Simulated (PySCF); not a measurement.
# Electronic structure of Cm⁵⁸⁺ (curium, charge +58) at the UHF level

Configuration: [Kr] 4d2, high-spin 3F determinant. All numbers are calculated (PySCF 2.14, no relativity, point nucleus, in an uncontracted even-tempered set (17 s from 8.9 bohr⁻², ratio 2.5; 11 p from 12 bohr⁻², ratio 2.5; 8 d from 12 bohr⁻², ratio 2.5; 4 f from 47 bohr⁻², ratio 2.7; 3 g from 70 bohr⁻², ratio 2.7)).

```json
{
 "Total energy": "-25734.081054 hartree",
 "One-electron energy": "-30129.1705 hartree",
 "Hartree (Coulomb) energy": "4725.7598 hartree",
 "Exchange energy": "-330.6704 hartree",
 "Kinetic energy": "25727.64894 hartree",
 "⟨S²⟩": "2.0003",
 "⟨L²⟩": "12.004",
 "Sum of ⟨r⟩": "6.119 bohr",
 "Sum of ⟨r²⟩": "1.531 bohr²",
 "Density at the nucleus (Gaussians lack the cusp)": "632000 bohr⁻³",
 "Spin density at the nucleus": "-1.96 bohr⁻³"
}
```

```
shell  electrons  mean orbital energy (eV)  spread (eV)  rms radius, mean of both spins (bohr)
 1s α          1                 -113731.7            0                                 0.0182
 1s β          1                 -113731.5            0                                 0.0182
 2s α          1                  -22761.5            0                                 0.0711
 2s β          1                  -22754.1            0                                 0.0711
 2p α          3                  -22141.1            0                                 0.0609
 2p β          3                  -22133.7            0                                 0.0609
 3s α          1                   -8154.6            0                                  0.171
 3s β          1                   -8150.4            0                                  0.171
 3p α          3                   -7859.1            0                                  0.163
 3p β          3                   -7855.2            0                                  0.163
 3d α          5                   -7324.8        8.570                                  0.141
 3d β          5                   -7318.0        2.672                                  0.141
 4s α          1                   -3982.2            0                                  0.338
 4s β          1                   -3967.7            0                                  0.338
 4p α          3                   -3845.1            0                                  0.331
 4p β          3                   -3826.7            0                                  0.331
 4d α          2                   -3616.5            0                                  0.314
```

A non-relativistic calculation at this Z misses sizeable relativistic shifts. Spin-orbit coupling is strong in this species (close to jj coupling), so the high-spin LS determinant is a model state, not a physical level.

Spin-orbit constants ζ (cm⁻¹) from the X2C one-electron operator on these orbitals (non-relativistic here): bare nucleus, nucleus screened by l(l+1)(2l+1)/3 electrons, and screened by the Breit-Pauli mean field of the electrons.

```tsv
shell	bare	screened nucleus	mean field
2p	13530000	13240000	13090000
3p	3061000	2997000	2958000
3d	721600	646400	636500
4p	1007000	986000	973200
4d	232200	208000	205000
```

To first order the Landé constant is A = 102500 cm⁻¹, so the lowest level has J = 2 and lies 50.8 eV below the centre of the term. This holds in LS coupling only, and this species is close to jj coupling.
